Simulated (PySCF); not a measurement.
Constitutional and geometric isomers with formula C2H4N2. All species are isolated molecules in the gas phase. One relaxed conformer stands for each flexible species; it need not be the lowest. Strings in code marks are SMILES.

The LUMO from two functionals at the same geometries (r2SCAN-D4/def2-TZVP), both in PySCF: PBE-D3(BJ)/def2-TZVP and r2SCAN-D4/def2-TZVP. 

| species | PBE-D3(BJ)/def2-TZVP (eV) | r2SCAN-D4/def2-TZVP (eV) |
|---|---|---|
| `C=N/C=N/[H]` (C–N–C–N torsion 52°) | -2.41 | -2.21 |
| `N(=C=N)C` | -0.38 | -0.03 |
| `CNC#N` | -0.58 | -0.06 |
| `N=C=CN` | -1.48 | -1.23 |

Over these rows, drawn at random from the members with no instability flagged (it was tested for open shells, ions and some series alone), PBE minus r2SCAN-D4: mean -0.33 eV, from -0.52 eV to -0.20 eV.
